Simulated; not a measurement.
A nudged elastic band was laid between two geometries of CH4BF + H2O (10 atoms, charge 0, multiplicity 1).

These are results of RHF/def2-SVP, not measurements.

```json
{"movable images": "5", "climbing image": "yes", "spring": "5.0 eV/Å²", "optimiser": "quadratic models (default)", "start path": "through a guess of the saddle point", "force threshold": "0.03 eV/Å", "iteration limit": "60", "end points": "relaxed"}
```

Initial state:

```xyz
10
Properties=species:S:1:pos:R:3
B 0.053 -0.275 0.014
F 0.065 -0.800 1.242
C 1.416 -0.119 -0.762
H 1.603 -1.048 -1.313
H 1.379 0.685 -1.499
H 2.265 0.039 -0.093
H -1.019 -0.186 -0.517
O -0.066 1.908 0.924
H 0.764 2.352 1.030
H -0.385 1.742 1.801
```

Final state:

```xyz
10
Properties=species:S:1:pos:R:3
B 0.403 0.171 -0.172
F -1.735 0.975 2.636
C 1.631 0.099 -1.159
H 1.977 -0.936 -1.236
H 1.314 0.387 -2.166
H 2.481 0.724 -0.874
H -0.606 -0.446 -0.373
O 0.410 0.926 0.958
H 1.204 1.415 1.119
H -1.003 0.981 2.095
```

Task: Which bonds break or form, and what moves?

Result: Bonds broken: B1–F2, O8–H10. Bonds formed: B1–O8, F2–H10. CH4BF + H2O becomes CH5BO + FH.

Task: What energy profile does the band end with?

Result: The forces met the threshold. The highest image is number 2 of 0 to 6, 1.37 eV above the first end and 1.32 eV above the last; the last end lies 0.06 eV above the first. Neighbouring images differ by up to 1.3 eV, so the band resolves the path poorly. A vibrational analysis at the climbing image gives one clearly imaginary mode, 1528i cm⁻¹: a first-order saddle point. The orbitals stay closed-shell, which can raise the energy where a bond breaks towards radicals; this wasn't checked here.

```csv
image,path coordinate (Å),energy (eV),B1–F2 (Å),O8–H10 (Å),B1–O8 (Å)
0,0.00,0.00,1.34,0.95,2.37
1,2.33,0.03,1.33,0.95,2.64
2,4.65,1.37,1.69,1.20,1.52
3,6.04,0.14,2.96,1.90,1.36
4,7.42,0.09,3.45,1.83,1.36
5,8.81,0.09,3.57,1.82,1.36
6,10.20,0.06,3.62,1.81,1.36
```

Task: What is the geometry of the highest image?

Result: 
```xyz
10
Properties=species:S:1:pos:R:3:forces:R:3
B 0.031 0.566 -0.088 0.00 0.00 0.00
F -0.512 -0.574 1.033 0.00 0.00 0.00
C 1.391 0.083 -0.734 0.00 0.00 0.00
H 2.137 -0.215 0.009 0.00 0.00 0.00
H 1.222 -0.769 -1.396 0.00 0.00 0.00
H 1.820 0.883 -1.344 0.00 0.00 0.00
H -0.926 0.841 -0.750 0.00 0.00 0.00
O 0.146 1.447 1.140 0.00 0.00 0.00
H 1.035 1.638 1.403 0.00 0.00 0.00
H -0.269 0.396 1.555 0.00 0.00 0.00
```

The band took 39 iterations and of the order of 2.7 core-minutes.

Run time: 2.7 min on 1 thread of Intel(R) Xeon(R) 6975P-C (Granite Rapids) (shared host), peak memory 0.16 GiB.
